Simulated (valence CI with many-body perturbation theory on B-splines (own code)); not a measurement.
**Valence orbitals of Lv LXXXIV**

Calculated by valence CI with perturbative core correlation (CI+MBPT): five valence electrons over a frozen Dirac-Fock core [Ar] 3d10, a basis of 9 s, 9 p, 8 d, 6 f, 3 g, 1 h functions for each j, with the one-electron correlation potential Σ1, the two-electron term Σ2, the three-electron term Σ3, Breit, model QED; selected CI, second order for the rest (own B-spline code, finite nucleus).

No measured spectrum was set against this ion. As an estimate, large intervals hold to a few tenths of a per cent, small ones and those within an open d or f shell to about a per cent. Among the levels kept, up to 620 cm⁻¹ of a level comes from second order outside the variational space, and about a tenth of that is noise between levels of different J, which matters for small intervals. The start configuration was taken from a lighter ion of the sequence.

These are the spectroscopic orbitals of the CI (the correlating ones are not listed), shaped by the core and the other valence electrons. h is the expectation value of the core's Dirac-Fock operator, without the valence repulsion; Σ1 is computed up to l = 3 at one energy for each symmetry, that of its lowest orbital but kept below the first core excitation, so for empty shells it is not the orbital's own correlation shift; Breit and QED include the response of the core.

```
Orbital  h (hartree)  Σ1 (cm⁻¹)  Breit (cm⁻¹)  QED (cm⁻¹)  ⟨r⟩ (bohr)
  4s1/2      -335.07     -20728        109963       73759      0.1987
  5s1/2      -200.38      -7393         48282       33951      0.3345
  6s1/2      -133.13      -3577         24935       18147      0.5068
  7s1/2      -94.807      -2035         14758       10847      0.7143
  4p1/2      -327.17     -23754        171469       20155      0.1926
  5p1/2       -196.5      -8527         76386        9257      0.3306
  6p1/2      -130.98      -4171         39060        4987      0.5046
  7p1/2      -93.496      -2387         23267        2993      0.7140
  4p3/2      -282.12     -15185         65702       19269      0.2261
  5p3/2      -175.03      -6285         31021        9329      0.3735
  6p3/2      -119.11      -3273         20570        5201      0.5567
  7p3/2      -86.256      -1940         12566        3194      0.7754
  4d3/2      -270.89     -19389         63784        -736      0.2128
  5d3/2      -169.55      -7722         30509        -163      0.3636
  6d3/2      -116.04      -3982         17017       -38.3      0.5497
  4d5/2       -263.1     -16668         41759        2168      0.2207
  5d5/2      -165.68      -6588         19180        1221      0.3732
  6d5/2      -113.85      -3395         10844         734      0.5613
  4f5/2      -251.95     -17860         32017       -2245      0.1943
  5f5/2      -160.62      -5889         13557       -1062      0.3508
  4f7/2      -249.38     -15739         16291        -523      0.1979
  5f7/2      -159.23      -5247          6983        -197      0.3549
  5g7/2       -156.4                     2011        -338      0.3172
  5g9/2      -155.74                      539        74.4      0.3195
```

Among the shells of the start configuration 4s2 4p3, Σ1 is largest in size for 4p1/2, where it is 0.033 % of h.

Lowest root of each symmetry, sizes in configuration state functions:

```
   J  Parity  Roots  Reference  Variational  Second order  Change by selected CI (cm⁻¹)  Change by second order (cm⁻¹)
 1/2    even      6         57        38180        366188                        -25687                            -11
 3/2    even      8         94        39999        647343                        -30330                            -46
 5/2    even      8        105        39998        845572                        -31533                           -106
 7/2    even      4         88        39994        822429                        -25306                           -156
 9/2    even      2         62        40000        575417                        -24654                            -77
 1/2     odd      8         29        39988        474134                        -27699                            -34
 3/2     odd     12         46        39994        772296                        -27057                            -82
 5/2     odd     13         44        39993        974433                        -39782                           -276
 7/2     odd     11         33        39997        996447                        -40386                           -240
 9/2     odd      6         16        39985        923246                        -29696                           -311
11/2     odd      1          5        24211        451874                        -43784                            -32
```

The run behind this took 3.7 min of wall time on one thread of Intel Xeon 6975P-C (Granite Rapids). The host was shared, so the time is rough.
